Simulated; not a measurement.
Basis-set series for C₄H₅F₃ (`FC1CC(F)(F)C1`). Total charge 0; spin multiplicity 1. The structure was optimised at the PBE0-D4/def2-TZVP level.

Cartesian coordinates in Å:
```
F -0.064 1.223 -1.879
C -0.030 0.933 -0.539
C -1.087 -0.072 -0.057
C 0.030 -0.756 0.724
F 0.051 -0.377 2.029
F 0.056 -2.104 0.709
C 1.085 -0.030 -0.104
H -0.036 1.875 0.011
H -1.411 -0.702 -0.886
H -1.941 0.291 0.511
H 1.949 0.366 0.427
H 1.397 -0.648 -0.946
```

| functional | basis | functions | energy (Eh) | HOMO (eV) | LUMO (eV) |
| --- | --- | --- | --- | --- | --- |
| PBE0-D4 | def2-SVP | 123 | -454.13989 | -9.15 | 1.39 |
| PBE0-D4 | def2-TZVPP | 287 | -454.67429 | -9.25 | 1.07 |
| ωB97M-V | def2-SVP | 123 | -454.44896 | -11.50 | 3.29 |
| ωB97M-V | def2-TZVPP | 287 | -454.99851 | -11.62 | 2.74 |

Give the rows for def2-QZVPP. (Estimate.)

The program gave:
```csv
functional,basis,functions,energy (Eh),HOMO (eV),LUMO (eV)
PBE0-D4,def2-QZVPP,549,-454.69777,-9.29,0.72
ωB97M-V,def2-QZVPP,549,-455.02079,-11.66,1.97
```

Positive LUMOs are unbound and depend on the basis.

Wall times of runs on this molecule (12 atoms): PBE0-D4/def2-SVP single point, 1.4 s; B97M-V/def2-TZVPP single point, 9.5 s; wB97M-V/def2-TZVPP single point, 13 s; PBE0-D4/def2-TZVP vibrational analysis, 4.2 min. They ran on 4 threads of Intel Xeon Platinum 8259CL. The hosts were shared, so the times are rough. The program was a development build.
